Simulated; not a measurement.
Reaction (cleavage of the B–Si bond): `BS[SiH2]BC` + acetic acid → `CBOC(C)=O` + `BS[SiH3]`

Program: an electronic-structure code. Geometries: PBE0-D4/def2-TZVP. ΔE: electronic, gas phase. CCSD(T)/CBS is the MP2 limit (def2-TZVPP, def2-QZVPP) plus CCSD(T) − MP2 in def2-TZVPP, frozen cores. Functionals use def2-TZVPP. Each species was taken in one conformer, which may not be the lowest.

Is it downhill or uphill in electronic energy at CCSD(T)/CBS, and by how much? (Estimate.)

The program gave: Downhill: ΔE = -30.9 kcal/mol.

What do these levels give: r2SCAN, PBE0, HF/def2-TZVPP, CCSD/def2-TZVPP, CCSD(T)/def2-TZVPP, MP2/CBS(def2)? (Best estimate.)

The calculation gave: r2SCAN -30.0, PBE0 -28.8, HF/def2-TZVPP -35.8, CCSD/def2-TZVPP -32.0, CCSD(T)/def2-TZVPP -31.5, MP2/CBS(def2) -31.4 kcal/mol.

Largest T1 diagnostic among the species: 0.015.

The D4 term adds +1.3 kcal/mol with B3LYP and +0.7 kcal/mol with PBE0; it sums over pairs of atoms, weighted by their polarisabilities, and B3LYP, whose exchange is more repulsive, gets the larger term. In def2-TZVPP, CCSD(T) changes the Hartree–Fock value by +4.3 kcal/mol (the triples alone add +0.5 kcal/mol) and MP2 changes it by +3.8 kcal/mol. From PBE to PBE0 (25 % exact exchange), in def2-TZVPP and without D4, ΔE moves by −1.3 kcal/mol.

B3LYP here is the variant with VWN-RPA as its local correlation; programs differ in this.

Wall-clock times of runs on species here (8 to 13 atoms): PBE0-D4/def2-TZVPP single point (4 runs), 1.1 to 6.5 s each; CCSD(T)/def2-TZVPP single point (4 runs), 15 s to 5.5 min each. They ran on 2 to 4 threads of various Arm Neoverse and Intel Xeon processors (where recorded). Some hosts were shared with other jobs. The program was a development build.
